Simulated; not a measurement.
F4+, configuration [He] 2s2 2p1.

Calculated with a radial shooting solver on a logarithmic mesh with Libxc functionals: scalar-relativistic Kohn-Sham, r2SCAN, spin-polarised, spherical densities, finite nucleus; open shells are filled with parallel spins first; meta-GGA in the generalised Kohn-Sham scheme; Fermi nuclear charge, rms radius 2.8976 fm.

Energy parts (Ry):
part                      energy
total                 -184.57703
kinetic                184.67582
electron-nucleus      -403.95768
Hartree                 50.03505
exchange-correlation   -15.33022

Orbitals (lengths in bohr, moments of r in powers of bohr; r(max) is where P^2 peaks):
orbital  occ.  eigenvalue (Ry)  r(max)
1s up       1        -57.64647  0.1144
1s down     1        -57.51344  0.1142
2s up       1         -8.80933  0.6961
2s down     1         -8.47450  0.7039
2p up       1         -7.42141  0.5986
2p down     0         -7.05861  0.6123

The highest occupied level is 2p up at -100.97 eV. Summed over all electrons, <r^2> = 2.467 bohr^2, which gives a Langevin (diamagnetic) susceptibility term of -1.95 x 10^-6 cm^3/mol. For comparison, the ionisation energy in NIST's Atomic Spectra Database is 114.25 eV (semi-empirical). In exact Kohn-Sham theory the highest level is minus the ionisation energy, but local and semilocal functionals leave it too shallow, through self-interaction and a potential that decays too fast; potentials with the right tail come closer. The spin density at the nucleus is 0.0390 e/bohr^3 (1s -0.8385, 2s 0.8775).

Run time: the calculation behind this took 0.12 s (wall time) on one thread (processor not recorded).
